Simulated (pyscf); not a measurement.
## F–C(F)(O–Si(F)(F)–F)–Si(F)(F)–F, singlet

Gas-phase minimum from PySCF at ωB97X-D3(BJ)/def2-SVP, one conformer. 

```
C
F 1 1.3515
F 1 1.3613 2 106.61
O 1 1.3662 2 109.85 3 118.41
Si 4 1.6533 1 127.33 2 -77.68
F 5 1.5896 4 106.80 1 155.67
F 5 1.5913 6 108.91 4 -119.60
F 5 1.5913 6 110.25 7 -119.77
Si 1 1.9020 2 111.12 3 -120.51
F 9 1.5959 1 109.58 2 -63.56
F 9 1.5962 10 109.28 1 -120.79
F 9 1.5965 10 109.58 11 -119.82
```
Charge 0, spin multiplicity 1.

Properties at ωB97X-D3(BJ)/def2-SVP:

```yaml
harmonic_wavenumbers_unscaled: 18, 25, 40, 61, 117, 127, 193, 218, 223, 253, 257, 325, 330, 341, 365, 387, 489, 541, 568, 728, 803, 872, 972, 1020, 1021, 1031, 1038, 1152, 1209, 1325 cm⁻¹
zero_point_energy: 22.9 kcal/mol
rotational_symmetry_number: 1
Entropy of this conformer at 298 K and 1 atm, rigid rotor and harmonic oscillator, modes under 100 cm⁻¹ raised to 100: 469.8 J/(mol K)
dipole_moment: 0.23 D
```

Single-point totals, which compare only within one level:

```
level                   total energy (hartree)
----------------------  ----------------------
ωB97X-D3(BJ)/def2-TZVP             -1492.06464
PBE/def2-TZVP                      -1490.79539
r²SCAN/def2-TZVP                   -1491.55072
B3LYP-D3(BJ)/def2-TZVP             -1492.01613
PBE0-D3(BJ)/def2-TZVP              -1490.85130
M06-2X/def2-TZVP                   -1491.64258
ωB97M-D3(BJ)/def2-TZVP             -1492.22142
```

The lowest mode is so soft that the shape along it may change with the basis. Soft torsions are taken as harmonic, which can shift the entropy by several J/(mol K).
